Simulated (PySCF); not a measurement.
Ga(NMe3)F3, C3H9F3GaN.
Bonds: Ga1–N2, Ga1–F15, Ga1–F16, Ga1–F17, N2–C3, N2–C4, N2–C5. Hydrogens: H6, H7, H8 on C3; H9, H10, H11 on C4; H12, H13, H14 on C5.

Computed, not measured: PBE0-D3(BJ)/def2-SVP geometry optimisation, gas phase (PySCF 2.14.0).

Task: How far are the bound atoms from Ga1?

Result: 4 atoms: F15 1.760 Å, F17 1.761 Å, F16 1.761 Å, N2 2.039 Å. The nearest atom not counted as bound is C4, at 2.84 Å (others tie with it).

Task: List the angles at Ga1.

Result: 
| angle | degrees | distance of the outer atoms (Å) |
| --- | --- | --- |
| F16–Ga1–F17 | 116.8 | 3.00 |
| F15–Ga1–F17 | 116.5 | 2.99 |
| F15–Ga1–F16 | 116.5 | 2.99 |
| N2–Ga1–F15 | 101.0 | 2.94 |
| N2–Ga1–F16 | 100.7 | 2.93 |
| N2–Ga1–F17 | 100.5 | 2.93 |

Task: What is the shape at Ga1?

Result: Distorted tetrahedral: angles from 100.5° to 116.8°; τ4 = (360° − α − β)/141° = 0.90 with α and β the two widest (0 for a square, 1 for a tetrahedron).

Task: What are the other bond lengths?

Result: N2–C3, N2–C4, N2–C5 1.470 Å; C3–H6 and 8 like bonds 1.100 Å.

Task: Give some angles away from the centre.

Result: Ga1–N2–C3 107.5°, C3–N2–C4 111.4°.

Point group: near C3v, missed by 0.11 Å at most; the miss may be what the optimiser left on a soft mode (C3 holds within 0.08 Å). Charge 0, singlet. PBE0-D3(BJ)/def2-SVP frequencies: not computed here.

Hardware: an AMD EPYC 9R45 with one thread, on a shared host. Cost: 80 s wall, 0.77 GiB resident at most. This is the geometry optimisation.
